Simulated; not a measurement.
Consider the hydrogenolysis of the Si–C bond: `C=C[SiH]([SiH3])Cl` + H₂ → `[SiH3][SiH2]Cl` + `C=C`.

Calculated with an electronic-structure code (gas phase, PBE0-D4/def2-TZVP geometries, no zero-point term in ΔE). CBS: MP2 limit from def2 TZ/QZ plus the TZ coupled-cluster correction, frozen cores. This one scheme is used for every species. DFT in def2-TZVPP. One conformer a species, not always the lowest.

Task: Is it downhill or uphill in electronic energy at CCSD(T)/CBS, and by how much? (Best estimate.)

Result: Computed: Downhill: ΔE = -11.7 kJ/mol.

Task: What do these levels give: B97M-V, PBE0-D4, BHLYP-D4, CAM-B3LYP-D4, revPBE, HF/def2-SVP, MP2/def2-SVP, CCSD/def2-SVP, HF/def2-TZVPP, SCS-MP2/def2-TZVPP, MP2/def2-QZVPP, SCS-MP2/def2-QZVPP? (An estimate is asked.)

Result: Computed: B97M-V -15.3, PBE0-D4 -11.5, BHLYP-D4 -17.1, CAM-B3LYP-D4 -17.2, revPBE -19.4, HF/def2-SVP -43.1, MP2/def2-SVP -14.9, CCSD/def2-SVP -27.9, HF/def2-TZVPP -39.8, SCS-MP2/def2-TZVPP -13.1, MP2/def2-QZVPP -4.1, SCS-MP2/def2-QZVPP -11.9 kJ/mol.

Largest T1 diagnostic among the species: 0.012.

Leaving LDA and LC-ωPBE aside and taking each functional with its dispersion term where it has one, the values, not all of them listed here, spread over 16.7 kJ/mol, from B2PLYP to revPBE-D4. LDA lies +6.9 kJ/mol from PBE without D4. At CCSD(T), def2-SVP lies −11.6 kJ/mol from the extrapolated value and def2-TZVPP −2.2 kJ/mol. From r2SCAN to r2SCAN0 (25 % exact exchange), in def2-TZVPP and without D4, ΔE moves by −4.0 kJ/mol.

Wall-clock times of runs on species here (2 to 12 atoms): CCSD(T)/def2-SVP single point (4 runs), 0.1 to 3.7 s each; BHLYP-D4/def2-TZVPP single point (4 runs), 0.1 to 4 s each; B97M-V/def2-TZVPP single point (4 runs), 0.15 to 7.5 s each; PBE0-D4/def2-TZVP vibrational analysis (4 runs), 0.15 s to 2.4 min each. They ran on 2 to 4 threads of AMD EPYC 7R13 or Intel Xeon Platinum 8581C (where recorded). Some hosts were shared, and the program was a development build.
